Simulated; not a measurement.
Reaction (isomerisation): `B/C=[N]\[AlH][SiH3]` → `C[N]1B[SiH2][AlH]1`

Program: an electronic-structure code. Geometries: PBE0-D4/def2-TZVP. ΔE: electronic, gas phase. CCSD(T)/CBS adds triple-zeta CCSD(T) − MP2 to the extrapolated MP2 energy (def2 sets, frozen cores). DFT in def2-TZVPP. One conformer a species, not always the lowest. Close contacts that the SMILES don't draw, and that count in the energies: N···B 1.76 Å in `B/C=[N]\[AlH][SiH3]`.

```tsv
level	ΔE (kJ/mol)	difference from CCSD(T)/CBS
r2SCAN-D4	-144.6	5.3
ωB97M-V	-148.1	1.8
B2PLYP	-147.3	2.6
PBE0	-157.3	-7.4
HF/def2-TZVPP	-157.3	-7.4
MP2/def2-TZVPP	-150.1	-0.2
SCS-MP2/def2-TZVPP	-146.3	3.6
CCSD/def2-TZVPP	-151.9	-2.0
MP2/def2-QZVPP	-151.0	-1.1
MP2/CBS(def2)	-152.2	-2.3
CCSD(T)/CBS	-149.9	0
```

Largest T1 diagnostic among the species: 0.016.

From PBE to PBE0 (25 % exact exchange), in def2-TZVPP and without D4, ΔE moves by −12.8 kJ/mol. In def2-TZVPP, CCSD(T) changes the Hartree–Fock value by +9.5 kJ/mol (the triples alone add +4.0 kJ/mol) and MP2 changes it by +7.2 kJ/mol.

CCSD(T)/CBS has its own doubt, a few kJ/mol and more with outer-core shells, so smaller differences from it don't rank the levels.

Wall-clock times of runs on species here (12 atoms): PBE0-D4/def2-TZVPP single point (2 runs), 3.5 to 3.6 s each; B97M-V/def2-TZVPP single point, 12 s; PBE0-D4/def2-TZVP relaxation (2 runs), 41 s to 1.7 min each; PBE0-D4/def2-TZVP vibrational analysis, 3 min. They ran on 4 threads of Arm Neoverse V1. The hosts were shared, and the program was a development build.
